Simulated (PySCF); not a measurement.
**Ions at one geometry of [Hg(Cp)]+**

PySCF 2.14.0, RKS PBE0, Hg def2-SVP with ECP60, C def2-SVP, H def2-SVP; non-relativistic Hamiltonian with scalar-relativistic core potentials where named; density fitting; no spin-orbit coupling; singlets restricted, open shells unrestricted. The geometry is relaxed for charge +1, singlet, vacuum:

```xyz
11

Hg   -1.0393   -0.6767   -1.0329
C     1.2987    0.0819    1.8636
C     0.3879    1.2536    1.9111
C    -0.8474    0.8829    1.4999
C    -0.7755   -0.5627    1.2199
C     0.6176   -1.0017    1.4230
H     2.3412    0.0989    2.1861
H     0.6751    2.2425    2.2731
H    -1.7555    1.4841    1.4749
H    -1.6202   -1.2290    1.4509
H     0.9731   -2.0276    1.3317
```

Energies count from the relaxed state; an electron taken off or put on is at rest in vacuum. Charges and spins are Mulliken's.

```json
{"state": "charge +1, singlet, vacuum", "energy (eV)": "0.00", "spin squared": "0.00", "charge on Hg1 (e)": "0.59", "spin on Hg1 (e)": "0.00", "dipole about the centre of mass (D)": "3.02"}
{"state": "charge 0, doublet, vacuum", "energy (eV)": "-7.26", "spin squared": "0.76", "charge on Hg1 (e)": "0.15", "spin on Hg1 (e)": "0.39", "dipole about the centre of mass (D)": "0.51"}
```

Problem. What does the state charge +2, doublet, vacuum give?

Solution. energy (eV) 13.43, spin squared 0.76, charge on Hg1 (e) 0.89, spin on Hg1 (e) 0.00, dipole about the centre of mass (D) 9.99.

With an electron taken off (doublet) the charges change, summed by element, by Hg +0.30 e, C +0.33 e, H +0.38 e. The vertical ionisation energy is 13.43 eV, against −ε(HOMO) = 11.58 eV of the relaxed state. The level lies 1.8 eV too high, as is usual for semilocal functionals and global hybrids, which keep a self-interaction error.

With an electron put on (doublet) the charges change, summed by element, by Hg -0.44 e, C -0.19 e, H -0.36 e. The vertical electron affinity is 7.26 eV, against −ε(LUMO) = 9.06 eV of the relaxed state.

Open shells may have lower solutions than those found.

Timing: 5 timed runs behind this (inputs of 11 atoms) needed 5.1 s to 2.6 min of wall time each (median 23 s), on 2 threads of Arm Neoverse V2. The hosts were shared, so the times are rough.
